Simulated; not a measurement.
`C[C](=O)[GaH][SiH3]` + H₂S → `[SiH3][GaH][SH]` + `CC=O`  (ligand exchange at a Ga–C bond)

Calculated with an electronic-structure code (gas phase, PBE0-D4/def2-TZVP geometries, no zero-point term in ΔE). CBS: MP2 limit from def2 TZ/QZ plus the TZ coupled-cluster correction, frozen cores. This one scheme is used for every species. Functionals use def2-TZVPP. B3LYP here is the variant with VWN-RPA as its local correlation; programs differ in this. For Ga outer-core shells are correlated without core-valence functions, which leaves a few kJ/mol of doubt a bond. Scalar relativity is left out up to krypton. Each species was taken in one conformer, which may not be the lowest.

`C[C](=O)[GaH][SiH3]`:

Cartesian coordinates in Å:
```
C -1.424 -1.542 -1.174
C -1.143 -0.256 -0.475
O -1.572 0.815 -0.871
Ga -0.144 0.376 1.131
Si 2.054 1.289 0.785
H -2.048 -1.386 -2.057
H -0.475 -2.009 -1.457
H -1.915 -2.229 -0.477
H -0.992 0.534 2.441
H 2.400 1.349 -0.661
H 2.204 2.653 1.363
H 3.054 0.407 1.453
```

H₂S:

Z-matrix (Å, degrees):
```
S
H 1 1.341
H 1 1.341 2 92.3
```

`[SiH3][GaH][SH]`:

Cartesian coordinates in Å:
```
Si -1.234 0.118 -0.453
Ga 0.815 0.571 0.719
S 2.486 -0.852 0.514
H -1.137 -1.154 -1.219
H -1.544 1.219 -1.406
H -2.370 0.005 0.504
H 1.149 1.786 1.649
H 1.835 -1.692 -0.308
```

`CC=O`:

```xyz
7

C    -0.080   -0.534   -0.354
C     0.092    0.687    0.489
O    -0.243    0.779    1.638
H    -0.684   -0.288   -1.233
H    -0.550   -1.336    0.214
H     0.897   -0.858   -0.728
H     0.569    1.551   -0.025
```

```json
{"level": "LDA (SPW92)", "ΔE (kJ/mol)": "-112.6", "difference from CCSD(T)/CBS": "9.2"}
{"level": "PBE0-D4", "ΔE (kJ/mol)": "-125.1", "difference from CCSD(T)/CBS": "-3.3"}
{"level": "ωB97X-V", "ΔE (kJ/mol)": "-123.1", "difference from CCSD(T)/CBS": "-1.3"}
{"level": "B2PLYP", "ΔE (kJ/mol)": "-124.2", "difference from CCSD(T)/CBS": "-2.4"}
{"level": "PBE", "ΔE (kJ/mol)": "-117.3", "difference from CCSD(T)/CBS": "4.5"}
{"level": "B3LYP", "ΔE (kJ/mol)": "-123.8", "difference from CCSD(T)/CBS": "-2.0"}
{"level": "r2SCANh", "ΔE (kJ/mol)": "-124.9", "difference from CCSD(T)/CBS": "-3.1"}
{"level": "RPA@PBE/def2-TZVPP", "ΔE (kJ/mol)": "-114.6", "difference from CCSD(T)/CBS": "7.2"}
{"level": "MP2/def2-SVP", "ΔE (kJ/mol)": "-128.7", "difference from CCSD(T)/CBS": "-6.9"}
{"level": "CCSD/def2-SVP", "ΔE (kJ/mol)": "-127.8", "difference from CCSD(T)/CBS": "-6.0"}
{"level": "CCSD(T)/def2-SVP", "ΔE (kJ/mol)": "-124.7", "difference from CCSD(T)/CBS": "-2.9"}
{"level": "HF/def2-TZVPP", "ΔE (kJ/mol)": "-143.0", "difference from CCSD(T)/CBS": "-21.2"}
{"level": "HF/def2-QZVPP", "ΔE (kJ/mol)": "-142.1", "difference from CCSD(T)/CBS": "-20.3"}
{"level": "SCS-MP2/def2-QZVPP", "ΔE (kJ/mol)": "-126.1", "difference from CCSD(T)/CBS": "-4.3"}
{"level": "MP2/CBS(def2)", "ΔE (kJ/mol)": "-126.7", "difference from CCSD(T)/CBS": "-4.9"}
{"level": "CCSD/CBS(def2)", "ΔE (kJ/mol)": "-125.1", "difference from CCSD(T)/CBS": "-3.3"}
{"level": "CCSD(T)/CBS", "ΔE (kJ/mol)": "-121.8", "difference from CCSD(T)/CBS": "0"}
```

Largest T1 diagnostic among the species: 0.017.

From BLYP to BHLYP (50 % exact exchange), in def2-TZVPP and without D4, ΔE moves by −16.3 kJ/mol. In def2-TZVPP, CCSD(T) changes the Hartree–Fock value by +21.9 kJ/mol (the triples alone add +3.3 kJ/mol) and MP2 changes it by +17.0 kJ/mol.

CCSD(T)/CBS has its own doubt, a few kJ/mol and more with outer-core shells, so smaller differences from it don't rank the levels.

Wall-clock times of runs on species here (3 to 12 atoms): CCSD(T)/def2-SVP single point (4 runs), 0.15 to 14 s each on 2 to 4 threads; PBE0-D4/def2-TZVPP single point (4 runs), 0.25 to 4.4 s each on 2 to 4 threads; CCSD(T)/def2-QZVPP single point, 8 s on 2 threads; MP2/def2-QZVPP single point (2 runs), 25 to 36 s each on 2 to 4 threads; PBE0-D4/def2-TZVP relaxation (4 runs), 0.6 s to 2.1 min each on 2 to 4 threads; PBE0-D4/def2-TZVP vibrational analysis (4 runs), 2.9 s to 4 min each on 2 to 4 threads. They ran on various Arm Neoverse and Intel Xeon processors (where recorded). Some hosts were shared with other jobs. The program was a development build.
